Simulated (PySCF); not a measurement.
Successive ionisation energies of americium

Calculated with PySCF 2.14, two-component X2C-1e (Gaussian nucleus, no Breit or QED terms), each ion in its own even-tempered basis; GMP2 freezes the deep shells of the larger ions and drops the highest virtual spinors; eV.

```csv
ion,configuration,GHF (spin-free),GHF (screened spin-orbit),GMP2 (screened spin-orbit),NIST,kind
Am⁸⁵⁺,[Ne],28325.6,27143.1,27144.9,27110 ± 220,theoretical
Am⁸⁶⁺,[He] 2s2 2p5,28772.5,27585.1,27586.9,27550 ± 240,theoretical
Am⁸⁷⁺,[He] 2s2 2p4,29222.5,28067.0,28067.8,28040 ± 250,theoretical
Am⁸⁸⁺,[He] 2s2 2p3,29818.7,28516.0,28516.7,28500 ± 300,theoretical
Am⁸⁹⁺,[He] 2s2 2p2,30276.6,33746.7,33748.8,33700 ± 300,theoretical
Am⁹⁰⁺,[He] 2s2 2p1,30738.0,34334.4,34331.2,34300 ± 300,theoretical
Am⁹¹⁺,[He] 2s2,35131.1,35131.1,35138.0,35100 ± 300,theoretical
Am⁹²⁺,[He] 2s1,35614.8,35614.8,35615.1,35549.4 ± 0.7,theoretical
Am⁹³⁺,1s2,140226.8,140226.8,140229.6,139769.5 ± 0.7,theoretical
Am⁹⁴⁺,1s1,142460.5,142460.5,142460.5,142153.5 ± 0.9,theoretical
```

Task: Where is the largest relative jump?

Result: From Am⁹²⁺ to Am⁹³⁺: 35615.1 to 140229.6 eV, where the electron removed from 1s2 comes from a deeper shell or subshell.
